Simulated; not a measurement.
A set of 12 reactions (isomerisation), with CCSD(T)/CBS values in kJ/mol:

| reaction | ΔE |
| --- | --- |
| `B[SiH2][SiH2]O` → `B[SiH](O)[SiH3]` | 3.5 |
| `FC1([SiH3])COC1` → `CC(C)O[Si]F` | -404.6 |
| `[CH3][GeH2][CH2]Cl` → `[CH3][GeH]([CH3])[Cl]` | -161.2 |
| `[SiH3]C/C=C/Cl` → `C[C@H]1C[Si@H]1Cl` | -110.8 |
| `CNBN` → `NBCN` | 104.2 |
| `CC[SiH2]PO` → `COC[SiH2]P` | 116.7 |
| `C/C(O)=C\[SeH]` → `OC1([SeH])CC1` | 47.8 |
| `B[SiH2][SiH2]O` → `[SiH3]BO[SiH3]` | -136.6 |
| `CNBBr` → `NBCBr` | 53.7 |
| `C[SiH2][SiH2]C=N` → `C/C([SiH3])=N\[SiH3]` | -1.4 |
| `OC1(F)C=C1` → `OC1=C(F)C1` | 79.7 |
| `CC1COC1` → `CC1(C)CO1` | -21.9 |

Gas-phase electronic energies from the program, PBE0-D4/def2-TZVP geometries. CCSD(T)/CBS is the MP2 limit (def2-TZVPP, def2-QZVPP) plus CCSD(T) − MP2 in def2-TZVPP, frozen cores. Double bonds are as drawn, so ΔE can hold a change between cis and trans. DFT in def2-TZVPP. B3LYP here is the variant with VWN-RPA as its local correlation; programs differ in this. For Br, Ge, Se outer-core shells are correlated without core-valence functions, which leaves a few kJ/mol of doubt a bond. Scalar relativity is left out up to krypton. One conformer a species, not always the lowest.

Task: Give the mean, mean absolute and largest difference (level minus CCSD(T)/CBS, kJ/mol) for: PBE-D4, PBE0-D4, B3LYP-D4, ωB97X-V, PBE, r2SCAN, PBE0, MP2/def2-TZVPP, SCS-MP2/def2-TZVPP, CCSD/def2-TZVPP, CCSD(T)/def2-TZVPP, HF/def2-QZVPP, HF/CBS(def2), CCSD/CBS(def2). (Best estimate.)

Result: Computed: 
| level | mean | mean absolute | largest |
| --- | --- | --- | --- |
| PBE-D4 | 1.5 | 7.8 | 27.5 |
| PBE0-D4 | 0.9 | 7.0 | 27.1 |
| B3LYP-D4 | -0.3 | 4.7 | 11.8 |
| ωB97X-V | 0.3 | 5.0 | 28.8 |
| PBE | 1.4 | 7.7 | 27.2 |
| r2SCAN | -0.7 | 5.4 | 17.8 |
| PBE0 | 0.8 | 7.1 | 27.0 |
| MP2/def2-TZVPP | -3.8 | 5.3 | -8.9 |
| SCS-MP2/def2-TZVPP | -2.1 | 4.3 | -11.4 |
| CCSD/def2-TZVPP | -0.5 | 2.9 | -6.9 |
| CCSD(T)/def2-TZVPP | -0.3 | 2.6 | -6.7 |
| HF/def2-QZVPP | 0.0 | 10.9 | 22.2 |
| HF/CBS(def2) | 0.0 | 10.9 | 22.1 |
| CCSD/CBS(def2) | -0.2 | 1.2 | 2.2 |

The largest T1 diagnostic in the set is 0.014, for `B[SiH2][SiH2]O` (customary mark 0.02).

CCSD(T)/CBS is a level of theory with its own doubt, and the functionals carry their triple-zeta basis error, so these figures describe this set and don't rank the functionals.

Wall-clock times of runs on species here (8 to 14 atoms): PBE-D4/def2-TZVPP single point (23 runs), 1.9 to 7.5 s each on 2 to 4 threads, plus one NVIDIA H100 GPU for one of the runs; B3LYP-D4/def2-TZVPP single point (23 runs), 2.9 to 14 s each on 2 to 4 threads, plus one NVIDIA H100 GPU for one of the runs; PBE0-D4/def2-TZVP relaxation (23 runs), 12 s to 3.3 min each on 2 to 4 threads, plus one NVIDIA H100 GPU for one of the runs; CCSD(T)/def2-TZVPP single point (23 runs), 6.5 s to 15 min each on 2 to 4 threads, plus one NVIDIA H100 GPU for one of the runs. They ran on various AMD EPYC, Arm Neoverse and Intel Xeon processors. The hosts and some GPUs were shared, and the program was a development build.
